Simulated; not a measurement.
PBE against PBE0 for [WF5(OH)]+. Each level is taken at its own relaxed geometries (where no basis is named, def2-TZVP with def2 ECPs; DFT functionals carry a dispersion term only where D3 is named).

The structure compared is the lowest at PBE0 among those that both levels reach and that pass the checks made (modes over 15 cm⁻¹, clear bonding, no singlet with degenerate open orbitals and, where defined, T1 under 0.022 for singlets or 0.03 for open shells and <S²> within 0.1 of the pure value). Its geometry at PBE:

```xyz
8

W     -0.2747     0.4675    -0.1310
F     -0.8850     2.1417    -0.3990
F      1.2721     0.9861     0.7161
F      0.7218     0.1340    -1.6352
F     -0.9637     0.0231     1.5106
F     -1.6797    -0.3992    -0.9144
O      0.4701    -1.5948     0.1960
H      1.3391    -1.7584     0.6568
```
Charge +1, spin multiplicity 2.

| quantity | PBE | r2SCAN | B3LYP (VWN5) | PBE0 |
|---|---|---|---|---|
| mean F–W bond of the doublet (Å) | 1.827 | 1.812 | 1.814 | ___ |
| mean O–H bond of the doublet (Å) | 0.997 | 0.988 | 0.989 | ___ |
| mean O–W bond of the doublet (Å) | 2.217 | 2.219 | 2.253 | ___ |
| highest mode of the doublet (cm⁻¹) | 3457 | 3556 | 3542 | ___ |
| harmonic zero-point energy of the doublet (kcal/mol) | 14.42 | 14.98 | 14.91 | ___ |

Q: Estimate the withheld PBE0 values from the levels shown.

A: 
- mean F–W bond of the doublet (Å), PBE0: 1.802
- mean O–H bond of the doublet (Å), PBE0: 0.985
- mean O–W bond of the doublet (Å), PBE0: 2.234
- highest mode of the doublet (cm⁻¹), PBE0: 3605
- harmonic zero-point energy of the doublet (kcal/mol), PBE0: 15.21

PBE − PBE0: mean F–W bond of the doublet (Å) +0.026; mean O–H bond of the doublet (Å) +0.012; mean O–W bond of the doublet (Å) -0.017; highest mode of the doublet (cm⁻¹) -148; harmonic zero-point energy of the doublet (kcal/mol) -0.79.

Open shells are unrestricted. Only some starts were tried; other isomers or loose complexes may lie lower. Multiplicity 4 is left out (loose pieces at PBE). Modes are matched by rank, not by symmetry. The multiplicity alone is fixed; the levels may sit in different spatial states. 

PBE0 is itself an approximate functional, so these are differences between two approximations. Differences are taken before rounding.
Like structures have the same bonds, angles within 12° and torsions within 30°; open shells and d-metal species must also agree within 0.045 Å and 12 % in the top mode, and such a diatomic may not be both longer by over 0.015 Å and stiffer by over 3 % at one level, to screen out the grossest mismatches of electronic state.
Spin–orbit coupling is left out, which matters for heavy atoms.
Bonds are judged by distance (1.2 times the sum of covalent radii, 1.32 for bridging hydrogen, 1.5 where pieces are held stiffly; atoms across a flat four-ring of two O, N, S or halogen bridges, and doubly bridged s-block atoms, are not joined).
